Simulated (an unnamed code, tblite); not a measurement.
Spin states of RhCl tetraphenylporphyrin (C44H28ClN4Rh), formally d⁶, each relaxed with PBE-D4/def2-SVP in the unnamed code. Electronic energies in the gas phase.

In the def2 sets Rh takes a core potential; there is no spin–orbit coupling. The xTB rows come from tblite. Single mean-field runs in def2-SVP are fitted with def2-universal-jkfit.

Singlet geometry:

```xyz
78

C     6.365   -2.291    3.836
C     5.159   -2.112    4.531
C     4.006   -1.700    3.846
C     4.048   -1.461    2.458
C     5.262   -1.643    1.766
C     6.414   -2.056    2.453
C     2.817   -1.020    1.731
C     1.977   -2.014    1.204
C     2.230   -3.434    1.317
C     1.203   -4.074    0.675
C     0.319   -3.047    0.167
N     0.797   -1.798    0.517
C    -0.851   -3.306   -0.563
C    -1.206   -4.735   -0.828
C    -2.009   -5.450    0.083
C    -2.341   -6.791   -0.162
C    -1.874   -7.431   -1.321
C    -1.074   -6.726   -2.233
C    -0.741   -5.384   -1.989
C    -1.716   -2.315   -1.053
C    -2.925   -2.590   -1.799
C    -3.485   -1.379   -2.110
C    -2.621   -0.361   -1.554
N    -1.558   -0.951   -0.896
C    -2.853    1.018   -1.671
C    -4.075    1.459   -2.412
C    -4.024    1.696   -3.801
C    -5.173    2.110   -4.492
C    -6.383    2.292   -3.805
C    -6.442    2.058   -2.422
C    -5.294    1.644   -1.729
C    -2.023    2.011   -1.129
C    -2.272    3.431   -1.247
C    -1.246    4.071   -0.605
C    -0.366    3.045   -0.091
N    -0.866    1.795   -0.404
C     0.814    3.304    0.624
C     1.177    4.734    0.873
C     1.985    5.437   -0.042
C     2.324    6.778    0.195
C     1.859    7.430    1.348
C     1.053    6.736    2.264
C     0.714    5.395    2.028
C     1.669    2.313    1.129
C     2.881    2.588    1.871
C     3.441    1.377    2.181
C     2.574    0.358    1.630
N     1.489    0.948    1.009
H     7.269   -2.615    4.373
H     5.114   -2.296    5.616
H     3.058   -1.558    4.387
H     5.294   -1.456    0.682
H     7.357   -2.195    1.902
H     3.091   -3.872    1.831
H     1.042   -5.149    0.550
H    -2.373   -4.943    0.990
H    -2.968   -7.338    0.558
H    -2.135   -8.483   -1.513
H    -0.705   -7.223   -3.143
H    -0.114   -4.826   -2.701
H    -3.288   -3.593   -2.046
H    -4.406   -1.177   -2.665
H    -3.073    1.552   -4.334
H    -5.121    2.292   -5.577
H    -7.284    2.617   -4.348
H    -7.388    2.199   -1.877
H    -5.335    1.459   -0.645
H    -3.134    3.870   -1.761
H    -1.086    5.147   -0.479
H     2.347    4.921   -0.945
H     2.956    7.317   -0.527
H     2.125    8.482    1.533
H     0.685    7.242    3.170
H     0.082    4.846    2.744
H     3.243    3.591    2.119
H     4.362    1.175    2.738
Rh    0.019    0.001   -0.032
Cl    1.205    0.050   -1.980
```

Triplet geometry:

Cartesian coordinates in Å:
```
C -0.366 2.659 7.309
C 0.701 1.830 6.925
C 0.776 1.339 5.614
C -0.218 1.669 4.666
C -1.287 2.501 5.063
C -1.359 2.993 6.374
C -0.145 1.148 3.270
C 0.917 1.586 2.455
C 1.890 2.564 2.864
C 2.727 2.774 1.793
C 2.269 1.928 0.724
N 1.159 1.207 1.143
C 2.846 1.903 -0.560
C 4.053 2.746 -0.801
C 5.271 2.471 -0.142
C 6.403 3.266 -0.374
C 6.334 4.348 -1.267
C 5.127 4.631 -1.927
C 3.995 3.836 -1.698
C 2.355 1.134 -1.629
C 3.012 1.025 -2.917
C 2.272 0.153 -3.667
C 1.160 -0.273 -2.840
N 1.234 0.332 -1.604
C 0.197 -1.215 -3.243
C 0.258 -1.721 -4.645
C 0.016 -0.850 -5.730
C 0.073 -1.322 -7.049
C 0.374 -2.670 -7.305
C 0.617 -3.544 -6.233
C 0.559 -3.074 -4.913
C -0.821 -1.710 -2.406
C -1.852 -2.612 -2.845
C -2.688 -2.825 -1.773
C -2.173 -2.052 -0.674
N -1.032 -1.373 -1.076
C -2.793 -1.972 0.588
C -4.010 -2.802 0.824
C -5.262 -2.187 1.043
C -6.408 -2.964 1.265
C -6.321 -4.365 1.274
C -5.080 -4.987 1.059
C -3.934 -4.212 0.834
C -2.336 -1.159 1.639
C -2.908 -1.160 2.972
C -2.168 -0.287 3.721
C -1.141 0.250 2.850
N -1.259 -0.299 1.591
H -0.423 3.045 8.339
H 1.480 1.558 7.655
H 1.606 0.681 5.314
H -2.059 2.769 4.325
H -2.195 3.648 6.666
H 1.911 3.054 3.842
H 3.568 3.471 1.723
H 5.325 1.616 0.549
H 7.347 3.033 0.142
H 7.223 4.972 -1.448
H 5.064 5.482 -2.623
H 3.045 4.061 -2.206
H 3.942 1.533 -3.190
H 2.468 -0.202 -4.684
H -0.229 0.204 -5.526
H -0.126 -0.632 -7.884
H 0.419 -3.040 -8.341
H 0.860 -4.601 -6.425
H 0.759 -3.755 -4.072
H -1.944 -3.011 -3.860
H -3.599 -3.431 -1.740
H -5.329 -1.089 1.025
H -7.379 -2.469 1.427
H -7.221 -4.974 1.449
H -5.003 -6.085 1.071
H -2.958 -4.697 0.675
H -3.751 -1.780 3.290
H -2.279 -0.042 4.782
Rh -0.071 0.092 -0.037
Cl -1.484 1.929 -0.778
```

Run but left out: HF/STO-3G (triplet: ⟨S²⟩ 10.05, where a pure state has 2.00).

Only these spin states were relaxed. A quintet, which d6 allows, wasn't run and may lie lower.

| level | triplet − singlet (kcal/mol) | lowest of these |
| --- | --- | --- |
| GFN1-xTB | 26.2 | singlet |
| GFN2-xTB | 27.8 | singlet |
| PBE-D4/def2-SVP | 18.6 | singlet |
| r2SCAN-D4/def2-SVP | 17.5 | singlet |
| B97M-V/def2-SVP | 20.1 | singlet |
| PBE0-D4/def2-SVP | 20.5 | singlet |
| r2SCAN0-D4/def2-SVP | 18.5 | singlet |

```tsv
state	donor atoms	mean metal–ligand distance (Å)	range (Å)	Mulliken spin on the metal (PBE0)
singlet	5	2.084	2.03–2.28	0
triplet	5	2.123	2.04–2.43	1.33
```

⟨S²⟩ at PBE0-D4/def2-SVP: singlet 0.00 (pure 0.00), triplet 2.01 (pure 2.00).

Change of the triplet − singlet gap on mixing in exact exchange, in kcal/mol: PBE to PBE0 (25 % exact exchange) 1.9; r2SCAN to r2SCAN0 (25 % exact exchange) 1.0.

The xTB methods have no spin-polarisation term.

Wall-clock times with 78 atoms in the input: PBE-D4/def2-SVP single point in the unnamed code (2 runs), 22 to 25 s each on one NVIDIA H100 GPU, with 4 threads; r2SCAN-D4/def2-SVP single point in the unnamed code (2 runs), 20 to 31 s each on one NVIDIA H100 GPU, with 4 threads; PBE0-D4/def2-SVP single point in the unnamed code (2 runs), 19 to 40 s each on one NVIDIA H100 GPU, with 4 threads; r2SCAN0-D4/def2-SVP single point in the unnamed code (2 runs), 17 to 44 s each on one NVIDIA H100 GPU, with 4 threads; B97M-V/def2-SVP single point in the unnamed code (2 runs), 21 to 41 s each on one NVIDIA H100 GPU, with 4 threads; PBE-D4/def2-SVP relaxation in the unnamed code (2 runs), 98 s to 4 min each on one NVIDIA H100 GPU, with 4 threads. They ran on 4 threads of AMD EPYC 7R13, plus one NVIDIA H100 GPU. The times give a sense of scale, and aren't a controlled comparison. The hosts and some GPUs were shared, and the unnamed code was a development build.
